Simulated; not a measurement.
Reaction (redistribution): `Cl[BH][ZnH]` + `C[O][Sn]([CH3])([SH])[Cl]` → `C[BH][ZnH]` + `C[O][Sn]([SH])([Cl])[Cl]`

Isolated molecules relaxed with PBE0-D4/def2-TZVP; ΔE leaves out vibrations. CBS: MP2 limit from def2 TZ/QZ plus the TZ coupled-cluster correction, frozen cores. def2 core potentials past Kr. For Sn outer-core shells are correlated without core-valence functions, which leaves a few kJ/mol of doubt a bond. Scalar relativity is left out up to krypton. Each species was taken in one conformer, which may not be the lowest.

| level | ΔE (kcal/mol) |
| --- | --- |
| SCS-MP2/def2-TZVPP | 4.7 |
| SCS-MP2/def2-QZVPP | 4.0 |

Q: What does CCSD(T)/CBS give? (Best estimate.)

A: Computed: +3.9 kcal/mol. The listed levels differ from it by 0.8, 0.1 kcal/mol.

Largest T1 diagnostic among the species: 0.015.

In def2-TZVPP, CCSD(T) changes the Hartree–Fock value by +4.2 kcal/mol (the triples alone add +0.5 kcal/mol) and MP2 changes it by +4.6 kcal/mol.

CCSD(T)/CBS has its own doubt, a few kJ/mol and more with outer-core shells, so smaller differences from it don't rank the levels.

Wall-clock times of runs on species here: PBE0-D4/def2-TZVP vibrational analysis (2 runs), 56 s to 1.7 min each. They ran on 2 threads of Arm Neoverse V1. Shared hosts; development build.
